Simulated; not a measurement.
Question: Coulomb parameter of the 6d shell of the seaborgium ion Sg+ in the model configuration [Rn] 5f14 6d1.5 7s2 7p1.5, as a second difference U = [E(n + 1) + E(n - 1) - 2 E(n)] / (1)^2 with all orbitals relaxed. "Bare": the charge of the atom changes with n. "Screened": the 7p shell takes up the change at fixed total charge, which measures U(6d,6d) + U(7p,7p) - 2 U(6d,7p). Method: scalar-relativistic Kohn-Sham, SCAN, spin-unpolarised, spherical densities, finite nucleus; meta-GGA in the generalised Kohn-Sham scheme; Fermi nuclear charge, rms radius 5.97 fm (estimated from 0.836 A^(1/3) + 0.57 fm); computed with a radial shooting solver on a logarithmic mesh with Libxc functionals. Estimate both.

Answer: U(bare) = 9.254 eV, U(screened by 7p) = 1.466 eV, against the Slater integral F0(6d,6d) = 12.239 eV with frozen orbitals.

Run times: 5 timed runs behind this took 0.23 to 0.3 s of wall time each (median 0.24 s), on one thread (processor not recorded).
